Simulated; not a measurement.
Species: Os2+. Configuration: [Xe] 4f14 5d6. Method: Dirac Kohn-Sham, SOGGA, spin-unpolarised, spherical densities, point nucleus; open shells are shared between the two j in proportion to 2j + 1; computed with a radial shooting solver on a logarithmic mesh with Libxc functionals.

Normalised radial functions P(r) = r R(r) (large component), r in bohr:

```
   r/bohr * 4f7/2 (the largest magnitude, 1.35, reaches the edge; | marks zero)
0.0008843 *
 0.001179 *
 0.001573 *
 0.002098 *
 0.002798 *
 0.003732 *
 0.004978 *
 0.006693 *
 0.008927 *
  0.01191 *
  0.01588 *
  0.02118 *
  0.02825 *
  0.03768 *
  0.05025 |*
  0.06702 |  *
  0.08939 |     *
   0.1192 |           *
    0.159 |                     *
   0.2121 |                                  *
   0.2829 |                                               *
   0.3773 |                                                      *
   0.5032 |                                                    *
   0.6766 |                                         *
   0.9024 |                          *
    1.204 |             *
    1.605 |     *
    2.141 | *
    2.856 *
    3.809 *
     5.08 *
```

4f7/2: eigenvalue -67.619 eV, 0 radial nodes, <r> = 0.561 bohr, 90 % of the charge inside 0.916 bohr.

Time and hardware: the run behind this took 0.18 s of wall time on one thread (processor not recorded).
